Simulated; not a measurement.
Input (BHLYP/def2-TZVPD):

Input:
```yaml
crystal:
  periodic: [false, false, false]
  atoms:
    - {symbol: C, position_ang: [0.58240357, -0.78592018, 0.41261046]}
    - {symbol: C, position_ang: [-0.80110020, -0.41460288, 0.65693758]}
    - {symbol: Cl, position_ang: [-1.63767238, 0.16900667, -0.90370451]}
    - {symbol: Cl, position_ang: [1.79932945, 0.40702807, 0.39008991]}
    - {symbol: H, position_ang: [0.86121799, -1.73769746, -0.01329177]}
    - {symbol: H, position_ang: [-0.90412970, 0.41499987, 1.34907487]}
    - {symbol: H, position_ang: [-1.39307878, -1.26675440, 0.97837705]}
basis:
  gaussian:
    orbitals: def2-TZVPD
hamiltonian:
  xc: {name: BHLYP}
magnetization: {spin_polarized: true, initial_magnetization: 1}
output: {forces: true}
```

Output:

```
Functional definition: BHLYP
integrals: 0.12 GiB planned
1267 factors; their error is unknown
mean field: 1.41 GiB planned
mean field evaluation 1: about -27164.4396 eV, gradient 2.1e1 eV
mean field evaluation 2: about -27164.6876 eV, gradient 2.1e1 eV
mean field evaluation 4: about -27166.8634 eV, gradient 1.1e0 eV
mean field evaluation 8: about -27166.8789 eV, gradient 6.4e-2 eV
mean field evaluation 16: about -27167.0001 eV, gradient 2.2e-4 eV
mean field -27167.00008202 eV, -998.3688385603 hartree, gradient 3.3e-5 eV, S^2 0.759847; 0 other end points of the search recorded, 0 dependent functions left out
the calculation of the forces begins
reference -27167.00027384 eV, -998.3688456094 hartree; 25, 24 occupied and 168, 169 virtual orbitals, 1267 factors
Total energy: -27167.00027384 eV, -998.3688456094 hartree
Atom 0 at     0.582404    -0.785920     0.412610 Å, force     0.174937    -0.053690    -0.102850 eV/Å
Atom 1 at    -0.801100    -0.414603     0.656938 Å, force    -0.299419     0.131163    -0.150952 eV/Å
Atom 2 at    -1.637672     0.169007    -0.903705 Å, force     0.219449    -0.159128     0.407617 eV/Å
Atom 3 at     1.799329     0.407028     0.390090 Å, force    -0.194090    -0.179176     0.007263 eV/Å
Atom 4 at     0.861218    -1.737697    -0.013292 Å, force    -0.081827     0.253927     0.110080 eV/Å
Atom 5 at    -0.904130     0.415000     1.349075 Å, force     0.028415    -0.215620    -0.182010 eV/Å
Atom 6 at    -1.393079    -1.266754     0.978377 Å, force     0.152535     0.222523    -0.089149 eV/Å
Dipole moment:     0.049766    -0.294429     0.329337 e Å
```

It need not be the lowest isomer of its formula.
